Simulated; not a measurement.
Steps of a relaxation of CH₅FOSi₂ (`F[SiH]1C[SiH2]O1`) with RKS PBE-D4/def2-SVP.

```sh
$ dft run in.yaml --threads 4 --pin off --events-out ev --progress --plain --max-ram 10444MiB
```

```yaml
crystal:
  periodic: [false, false, false]
  atoms:
    - {symbol: F, position_ang: [-2.245800, -0.419700, 0.158100]}
    - {symbol: Si, position_ang: [-1.048700, 0.578600, 0.415400]}
    - {symbol: C, position_ang: [0.221400, 0.418000, -0.938600]}
    - {symbol: Si, position_ang: [0.954300, -0.844600, 0.313900]}
    - {symbol: O, position_ang: [-0.011600, -0.127100, 1.496500]}
    - {symbol: H, position_ang: [-1.429600, 1.979900, 0.781300]}
    - {symbol: H, position_ang: [-0.055400, 0.026100, -1.880800]}
    - {symbol: H, position_ang: [0.940600, 1.301700, -1.061500]}
    - {symbol: H, position_ang: [2.335800, -0.723300, 0.630300]}
    - {symbol: H, position_ang: [0.422100, -2.240700, 0.088300]}
basis:
  gaussian: {orbitals: def2-SVP}
hamiltonian: {xc: pbe, dispersion: d4}
relax: {f_tol: 0.03, max_steps: 200}
```

Positions (Å) and forces (eV/Å) along the path, 9 of 9 steps:

```xyz
10
step=1 energy=-21616.9008 eV
F    -2.246   -0.420    0.158   -1.865   -0.906   -0.283
Si   -1.049    0.579    0.415    1.284    2.167   -0.301
C     0.221    0.418   -0.939    1.519    0.661    0.856
Si    0.954   -0.845    0.314   -1.161   -0.229   -0.986
O    -0.012   -0.127    1.496   -0.043   -0.168    1.902
H    -1.430    1.980    0.781   -0.414   -0.220    0.178
H    -0.055    0.026   -1.881   -0.512   -0.486   -1.760
H     0.941    1.302   -1.062   -0.802   -0.732    0.130
H     2.336   -0.723    0.630    1.554   -0.075    0.335
H     0.422   -2.241    0.088    0.439   -0.013   -0.070
10
step=2 energy=-21617.2738 eV
F    -2.348   -0.257    0.125   -0.889   -0.272   -0.133
Si   -1.032    0.627    0.411    0.255    0.734   -0.132
C     0.221    0.369   -0.969    0.625    0.263    0.475
Si    0.967   -0.835    0.333   -0.380   -0.575   -0.566
O    -0.078   -0.194    1.523    0.130   -0.009    0.566
H    -1.437    1.994    0.874   -0.050   -0.105   -0.007
H    -0.095   -0.011   -1.946   -0.164   -0.140   -0.327
H     0.891    1.255   -1.104   -0.196   -0.195   -0.025
H     2.389   -0.717    0.698    0.475    0.130    0.125
H     0.605   -2.281    0.058    0.194    0.167    0.024
10
step=3 energy=-21617.3514 eV
F    -2.464   -0.116    0.103    0.178    0.173    0.033
Si   -1.039    0.646    0.409   -0.307   -0.276    0.006
C     0.226    0.338   -0.963   -0.020   -0.054    0.033
Si    0.970   -0.866    0.329    0.112   -0.118   -0.046
O    -0.130   -0.270    1.519    0.016    0.027   -0.103
H    -1.398    2.006    0.911    0.074   -0.001   -0.008
H    -0.126   -0.038   -1.947    0.011    0.009    0.139
H     0.879    1.219   -1.119    0.080    0.058   -0.071
H     2.411   -0.635    0.721   -0.172    0.025   -0.017
H     0.755   -2.334    0.041    0.029    0.157    0.034
10
step=4 energy=-21617.3326 eV rejected
F    -2.554    0.053    0.044   -0.027   -0.142   -0.005
Si   -1.064    0.597    0.422    0.307    0.673    0.035
C     0.222    0.334   -0.929   -0.143   -0.208   -0.498
Si    0.982   -0.856    0.321   -0.045   -0.213    0.151
O    -0.228   -0.422    1.479   -0.068   -0.211    0.109
H    -1.233    1.984    0.941   -0.135    0.021    0.158
H    -0.234   -0.099   -1.844    0.199   -0.042   -0.039
H     0.919    1.148   -1.208   -0.215    0.199    0.010
H     2.351   -0.474    0.784    0.089    0.002    0.068
H     0.921   -2.316   -0.008    0.039   -0.079    0.011
10
step=5 energy=-21617.3720 eV
F    -2.505   -0.033    0.074    0.116    0.066    0.029
Si   -1.045    0.633    0.413   -0.127   -0.047    0.043
C     0.224    0.331   -0.957    0.012    0.020   -0.082
Si    0.977   -0.867    0.322    0.010   -0.016    0.117
O    -0.176   -0.344    1.499   -0.015    0.000   -0.091
H    -1.325    2.001    0.948    0.032   -0.026   -0.008
H    -0.158   -0.081   -1.912    0.010    0.003    0.042
H     0.876    1.205   -1.169   -0.027   -0.015   -0.018
H     2.383   -0.563    0.759   -0.038   -0.001   -0.010
H     0.831   -2.333    0.026    0.027    0.017   -0.024
10
step=6 energy=-21617.3766 eV
F    -2.515    0.055    0.027    0.038    0.038    0.088
Si   -1.036    0.638    0.424   -0.183   -0.097   -0.189
C     0.219    0.326   -0.955    0.103    0.017    0.053
Si    0.983   -0.870    0.330   -0.047    0.045   -0.089
O    -0.229   -0.419    1.473    0.024   -0.017    0.094
H    -1.262    1.997    0.995    0.027    0.035    0.048
H    -0.210   -0.131   -1.869    0.019    0.005    0.001
H     0.854    1.191   -1.234    0.006   -0.029   -0.022
H     2.356   -0.506    0.812    0.013    0.008    0.017
H     0.923   -2.332    0.000   -0.001   -0.006   -0.001
10
step=7 energy=-21617.3714 eV rejected
F    -2.533    0.047    0.058    0.015   -0.038   -0.080
Si   -1.046    0.628    0.408    0.027    0.233    0.303
C     0.233    0.336   -0.951   -0.140   -0.114   -0.188
Si    0.977   -0.862    0.324    0.140   -0.081    0.191
O    -0.229   -0.413    1.476   -0.037   -0.033   -0.149
H    -1.266    1.986    0.993    0.011   -0.012   -0.030
H    -0.208   -0.125   -1.858    0.073   -0.025   -0.047
H     0.888    1.176   -1.251   -0.063    0.082    0.038
H     2.351   -0.501    0.817   -0.026   -0.016   -0.030
H     0.915   -2.324   -0.012    0.001    0.005   -0.008
10
step=8 energy=-21617.3797 eV
F    -2.528    0.061    0.042    0.006    0.012    0.027
Si   -1.043    0.634    0.418   -0.035   -0.033   -0.043
C     0.222    0.325   -0.957    0.015    0.013   -0.001
Si    0.982   -0.866    0.329   -0.017    0.008   -0.005
O    -0.234   -0.424    1.471    0.002    0.002    0.007
H    -1.252    1.994    0.999    0.012    0.010    0.009
H    -0.200   -0.136   -1.872    0.016   -0.002    0.004
H     0.856    1.189   -1.240   -0.008   -0.006    0.002
H     2.353   -0.499    0.819    0.003    0.001    0.002
H     0.926   -2.329   -0.005    0.006   -0.005   -0.003
10
step=9 energy=-21617.3803 eV
F    -2.540    0.073    0.053    0.009   -0.001    0.004
Si   -1.046    0.631    0.415   -0.006   -0.017   -0.011
C     0.220    0.323   -0.958   -0.002   -0.003    0.009
Si    0.982   -0.866    0.328    0.001    0.001    0.003
O    -0.241   -0.432    1.466   -0.005    0.000   -0.006
H    -1.238    1.993    0.997    0.005    0.013    0.005
H    -0.191   -0.143   -1.876    0.000   -0.001   -0.003
H     0.851    1.190   -1.239   -0.001    0.003   -0.001
H     2.348   -0.492    0.825   -0.001   -0.001    0.000
H     0.938   -2.329   -0.009    0.000    0.004   -0.001
```

Run time 9 s (4 threads of an Arm Neoverse V2 on a shared host); peak host memory 0.16 GiB.
